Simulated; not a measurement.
`N[BH][Al]([Cl])[Cl]` + `C[NH][GeH3]` → `CNBN` + `[Cl][Al]([Cl])[GeH3]`  (redistribution)

Program: an electronic-structure code. Geometries: PBE0-D4/def2-TZVP. ΔE: electronic, gas phase. CCSD(T)/CBS is the MP2 limit (def2-TZVPP, def2-QZVPP) plus CCSD(T) − MP2 in def2-TZVPP, frozen cores. DFT in def2-TZVPP. For Ge outer-core shells are correlated without core-valence functions, which leaves a few kJ/mol of doubt a bond. Scalar relativity is left out up to krypton. One conformer a species, not always the lowest.

`N[BH][Al]([Cl])[Cl]`:

Cartesian coordinates in Å:
```
N 0.056 0.741 -1.313
B -0.754 0.148 -0.360
Al 0.221 -0.718 1.307
Cl -0.670 -1.693 2.935
Cl 2.328 -0.600 1.363
H 1.061 0.777 -1.247
H -0.304 1.183 -2.146
H -1.938 0.162 -0.539
```

`C[NH][GeH3]`:

Z-matrix (Å, degrees):
```
C
N 1 1.450
H 1 1.100 2 114.8
H 1 1.094 2 110.2 3 121.9
H 1 1.094 2 109.5 3 -120.8
Ge 2 1.838 1 118.0 3 67.0
H 2 1.010 1 111.6 3 -66.0
H 6 1.549 2 113.3 1 -56.3
H 6 1.536 2 107.2 1 -177.3
H 6 1.537 2 107.0 1 63.0
```

`CNBN`:

```xyz
11

C     0.528   -0.008   -1.652
N    -0.281    0.126   -0.469
B     0.147   -0.120    0.849
N    -0.697    0.029    1.971
H     0.125   -0.753   -2.348
H     0.628    0.939   -2.196
H     1.529   -0.331   -1.364
H    -1.227    0.424   -0.647
H     1.280   -0.474    1.026
H    -1.658    0.319    1.928
H    -0.374   -0.151    2.902
```

`[Cl][Al]([Cl])[GeH3]`:

```xyz
7

Cl   -1.410    1.654   -2.046
Al    0.103    1.110   -0.710
Cl    1.748    2.391   -0.568
Ge   -0.072   -0.947    0.617
H    -1.337   -0.906    1.490
H    -0.181   -2.167   -0.313
H     1.149   -1.135    1.530
```

CCSD(T)/CBS gives -1.49 eV.

Another level gave -1.66 eV. Which?
A. LDA (SPW92)/def2-TZVPP
B. CCSD/def2-TZVPP
C. BHLYP/def2-TZVPP
D. SCS-MP2/def2-TZVPP

A. LDA (SPW92) -1.66, CCSD/def2-TZVPP -1.48, BHLYP -1.59, SCS-MP2/def2-TZVPP -1.43 eV.

Largest T1 diagnostic among the species: 0.012.

In def2-TZVPP, CCSD(T) changes the Hartree–Fock value by +0.08 eV (the triples alone add +0.02 eV) and MP2 changes it by +0.06 eV. From BLYP to BHLYP (50 % exact exchange), in def2-TZVPP and without D4, ΔE moves by −0.05 eV.

CCSD(T)/CBS has its own doubt, a few kJ/mol and more with outer-core shells, so smaller differences from it don't rank the levels.

Wall-clock times of runs on species here (7 to 11 atoms): PBE0-D4/def2-TZVPP single point (4 runs), 2.3 to 4.8 s each; MP2/def2-QZVPP single point (4 runs), 12 to 35 s each; PBE0-D4/def2-TZVP relaxation (4 runs), 15 to 55 s each; CCSD(T)/def2-TZVPP single point (4 runs), 53 s to 2.7 min each; PBE0-D4/def2-TZVP vibrational analysis (4 runs), 73 s to 2.8 min each. They ran on 2 to 4 threads of Arm Neoverse V1 or Arm Neoverse V2 (where recorded). Some hosts were shared, so the times are rough. The program was a development build.
